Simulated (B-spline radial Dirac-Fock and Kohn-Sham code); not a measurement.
**X-ray scattering factor of Pa⁵⁶⁺**

System: the Pa⁵⁶⁺ ion, 1s2 2s2 2p6 3s2 3p6 3d10 4s2 4p5.

The computed values come from a radial atomic solver: Dirac-Fock densities. f₀ is the Fourier transform of the spherical electron density, S the Waller-Hartree incoherent function, and s = sin θ/λ.

| s (Å⁻¹) | f₀ | S |
| --- | --- | --- |
| 0 | 35.000 | 0.000 |
| 0.05 | 34.978 | 0.022 |
| 0.1 | 34.913 | 0.088 |
| 0.15 | 34.805 | 0.197 |
| 0.2 | 34.654 | 0.347 |
| 0.25 | 34.463 | 0.537 |
| 0.3 | 34.231 | 0.765 |
| 0.35 | 33.961 | 1.027 |
| 0.4 | 33.655 | 1.321 |
| 0.45 | 33.314 | 1.643 |
| 0.5 | 32.940 | 1.991 |
| 0.6 | 32.106 | 2.749 |
| 0.7 | 31.171 | 3.568 |
| 0.8 | 30.157 | 4.425 |
| 0.9 | 29.087 | 5.299 |
| 1 | 27.979 | 6.175 |
| 1.1 | 26.855 | 7.040 |
| 1.2 | 25.731 | 7.887 |
| 1.4 | 23.543 | 9.510 |
| 1.6 | 21.503 | 11.021 |
| 1.8 | 19.656 | 12.415 |
| 2 | 18.014 | 13.691 |
| 2.5 | 14.678 | 16.408 |
| 3 | 12.100 | 18.638 |
| 3.5 | 10.002 | 20.583 |
| 4 | 8.318 | 22.313 |
| 5 | 6.140 | 25.172 |
| 6 | 5.082 | 27.307 |

f₀ starts at the number of electrons, 35, and has fallen to half at s ≈ 2.08 Å⁻¹. The sum of ⟨r²⟩ over the electrons is 1.183 bohr².
